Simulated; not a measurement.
The nobelium ion No2+, configuration [Rn] 5f14.

All-electron calculation, Dirac Kohn-Sham, BLYP, spin-unpolarised, spherical densities, finite nucleus; Fermi nuclear charge, rms radius 5.9 fm (estimated from 0.836 A^(1/3) + 0.57 fm). Program: a radial shooting solver on a logarithmic mesh with Libxc functionals.

Energy parts (hartree):
part                       energy
total                 -36760.4698
kinetic                48013.0631
electron-nucleus      -97648.9856
Hartree                13459.9016
exchange-correlation    -584.4489

Orbitals (lengths in bohr, moments of r in powers of bohr; r(max) is where P^2 peaks):
1s1/2: occ. 2; eigenvalue (hartree) -5493.795; r(max) 0.006636
2s1/2: occ. 2; eigenvalue (hartree) -1069.142; r(max) 0.04114
2p1/2: occ. 2; eigenvalue (hartree) -1036.628; r(max) 0.02830
2p3/2: occ. 4; eigenvalue (hartree) -798.2169; r(max) 0.03864
3s1/2: occ. 2; eigenvalue (hartree) -278.6906; r(max) 0.1170
3p1/2: occ. 2; eigenvalue (hartree) -263.3616; r(max) 0.1074
3p3/2: occ. 4; eigenvalue (hartree) -206.9679; r(max) 0.1276
3d3/2: occ. 4; eigenvalue (hartree) -182.8589; r(max) 0.09729
3d5/2: occ. 6; eigenvalue (hartree) -172.1975; r(max) 0.1025
4s1/2: occ. 2; eigenvalue (hartree) -75.32912; r(max) 0.2591
4p1/2: occ. 2; eigenvalue (hartree) -68.11051; r(max) 0.2540
4p3/2: occ. 4; eigenvalue (hartree) -52.66640; r(max) 0.2920
4d3/2: occ. 4; eigenvalue (hartree) -41.29266; r(max) 0.2784
4d5/2: occ. 6; eigenvalue (hartree) -38.58407; r(max) 0.2888
4f5/2: occ. 6; eigenvalue (hartree) -23.59337; r(max) 0.2400
4f7/2: occ. 8; eigenvalue (hartree) -22.83206; r(max) 0.2444
5s1/2: occ. 2; eigenvalue (hartree) -17.79271; r(max) 0.5249
5p1/2: occ. 2; eigenvalue (hartree) -14.76268; r(max) 0.5342
5p3/2: occ. 4; eigenvalue (hartree) -10.69141; r(max) 0.6093
5d3/2: occ. 4; eigenvalue (hartree) -6.26305; r(max) 0.6422
5d5/2: occ. 6; eigenvalue (hartree) -5.66612; r(max) 0.6654
6s1/2: occ. 2; eigenvalue (hartree) -2.87628; r(max) 1.100
6p1/2: occ. 2; eigenvalue (hartree) -1.97057; r(max) 1.188
6p3/2: occ. 4; eigenvalue (hartree) -1.36134; r(max) 1.418
5f5/2: occ. 6; eigenvalue (hartree) -0.80359; r(max) 0.7778
5f7/2: occ. 8; eigenvalue (hartree) -0.71751; r(max) 0.7952

The highest occupied level is 5f7/2 at -19.524 eV. The density falls to 0.001 e/bohr^3 at r = 3.48 bohr. For comparison, the ionisation energy in NIST's Atomic Spectra Database is 25.8 eV (semi-empirical). In exact Kohn-Sham theory the highest level is minus the ionisation energy, but local and semilocal functionals leave it too shallow, through self-interaction and a potential that decays too fast; potentials with the right tail come closer. Summed over all electrons, <r^2> = 51.59 bohr^2, which gives a Langevin (diamagnetic) susceptibility term of -40.9 x 10^-6 cm^3/mol.

Run time: the calculation behind this took 0.27 s (wall time) on one thread (processor not recorded).
